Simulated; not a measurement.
Reaction (redistribution): `C[SiH]1[O][AlH]1` + `O[SiH2][SiH](O)Cl` → `[O]1[AlH][SiH2]1` + `C[Si@@H](O)[Si@H](O)Cl`

Isolated molecules relaxed with PBE0-D4/def2-TZVP; ΔE leaves out vibrations. CCSD(T)/CBS adds triple-zeta CCSD(T) − MP2 to the extrapolated MP2 energy (def2 sets, frozen cores). DFT in def2-TZVPP. One conformer a species, not always the lowest.

`C[SiH]1[O][AlH]1`:

```xyz
9

C     0.351    0.010    1.499
Si   -0.608    0.138   -0.094
O     0.207    0.875   -1.372
Al   -0.048   -0.664   -2.152
H    -0.212   -0.575    2.232
H     1.325   -0.458    1.354
H     0.502    1.011    1.916
H    -1.923    0.774    0.215
H     0.405   -1.112   -3.599
```

`O[SiH2][SiH](O)Cl`:

```xyz
10

O     0.541    2.011    0.488
Si    0.027    1.148   -0.821
Si   -0.363   -1.042   -0.068
O     0.687   -1.138    1.199
Cl   -2.302   -1.295    0.597
H     0.987    1.503    1.170
H     1.050    1.119   -1.905
H    -1.200    1.792   -1.348
H    -0.144   -2.154   -1.029
H     0.718   -1.945    1.717
```

`[O]1[AlH][SiH2]1`:

Cartesian coordinates in Å:
```
O -0.693 0.845 -0.024
Al -0.667 -0.538 -1.079
Si 0.632 0.073 0.681
H -1.608 -0.902 -2.291
H 1.904 0.844 0.610
H 0.432 -0.321 2.103
```

`C[Si@@H](O)[Si@H](O)Cl`:

Cartesian coordinates in Å:
```
C -1.579 -0.983 0.650
Si -0.586 0.331 -0.227
O -0.872 1.852 0.361
Si 1.717 -0.042 0.017
O 2.669 0.976 -0.848
Cl 1.968 -1.999 -0.632
H -1.375 -0.982 1.723
H -1.323 -1.969 0.254
H -2.651 -0.829 0.504
H -0.904 0.273 -1.688
H -1.750 2.221 0.254
H 2.246 0.018 1.398
H 2.441 1.132 -1.766
```

```
             level  ΔE (kcal/mol)
         r2SCAN-D4            0.3
CCSD(T)/def2-TZVPP            0.1
```

Question: What does CCSD(T)/CBS give? (Best estimate.)

Answer: Computed: +0.1 kcal/mol. The listed levels differ from it by 0.2, 0.0 kcal/mol.

Largest T1 diagnostic among the species: 0.016.

CCSD(T)/CBS has its own doubt, a few kJ/mol and more with outer-core shells, so smaller differences from it don't rank the levels.

Wall times of runs on species here (6 to 13 atoms): PBE0-D4/def2-TZVPP single point (4 runs), 1.7 to 4.9 s each on 2 to 4 threads, plus one NVIDIA H100 GPU for one of the runs; r2SCAN-D4/def2-TZVPP single point (4 runs), 3.6 to 6.5 s each on 2 to 4 threads, plus one NVIDIA H100 GPU for one of the runs; PBE0-D4/def2-TZVP relaxation (4 runs), 12 to 96 s each on 2 to 4 threads, plus one NVIDIA H100 GPU for one of the runs; PBE0-D4/def2-TZVP vibrational analysis (2 runs), 44 s to 2.3 min each on 2 threads. They ran on various AMD EPYC and Arm Neoverse processors. The hosts and some GPUs were shared, so the times are rough. The program was a development build.
